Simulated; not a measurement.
Reactions of `C[SiH](F)[SiH2]Cl`.

Isolated molecules relaxed with PBE0-D4/def2-TZVP; ΔE leaves out vibrations. CCSD(T)/CBS is the MP2 limit (def2-TZVPP, def2-QZVPP) plus CCSD(T) − MP2 in def2-TZVPP, frozen cores. This one scheme is used for every species. For Br, Sc outer-core shells are correlated without core-valence functions, which leaves a few kJ/mol of doubt a bond. Scalar relativity is left out up to krypton. One conformer a species, not always the lowest. Close contacts that the SMILES don't draw, and that count in the energies: Br···B 2.32 Å in `BCBr`.

Q: Order these by ΔE at CCSD(T)/CBS, lowest first. (An estimate is asked.)
A. `C[SiH](F)[SiH2]Cl` + `CS[Si]S` → `CS[Si]SC` + `F[SiH2][SiH2]Cl`
B. `C[SiH](F)[SiH2]Cl` + `O[SiH2]O` → `C[SiH](F)O[SiH2]O` + `[SiH3]Cl`
C. `C[SiH](F)[SiH2]Cl` + `BCBr` → `Cl[SiH2]Br` + `BC[SiH](C)F`
D. `C[SiH](F)[SiH2]Cl` + H₂ → `F[SiH2][SiH2]Cl` + CH₄
E. `C[SiH](F)[SiH2]Cl` + `[NH2][Sc]([OH])[F]` → `C[SiH](F)[SiH2]N` + `[OH][Sc]([F])[Cl]`
F. `C[SiH](F)[SiH2]Cl` + `O[SiH2]N[SiH2]Cl` → `CO[SiH2]N[SiH2]Cl` + `F[SiH2][SiH2]Cl`
G. `C[SiH](F)[SiH2]Cl` + `C=C=[CH][ZnH]` → `Cl[SiH2][ZnH]` + `C=C=C[SiH](C)F`

A: C (-168.5 kJ/mol), B (-145.2 kJ/mol), E (-58.3 kJ/mol), G (-37.9 kJ/mol), D (-15.4 kJ/mol), A (+87.6 kJ/mol), F (+107.1 kJ/mol).

Largest T1 diagnostic: 0.016, for `[NH2][Sc]([OH])[F]`.

Wall-clock times of runs on species here: PBE0-D4/def2-TZVP vibrational analysis (12 runs), 0.15 s to 3.1 min each. They ran on 2 to 4 threads of various AMD EPYC, Arm Neoverse and Intel Xeon processors (where recorded). Some shared hosts; development build.
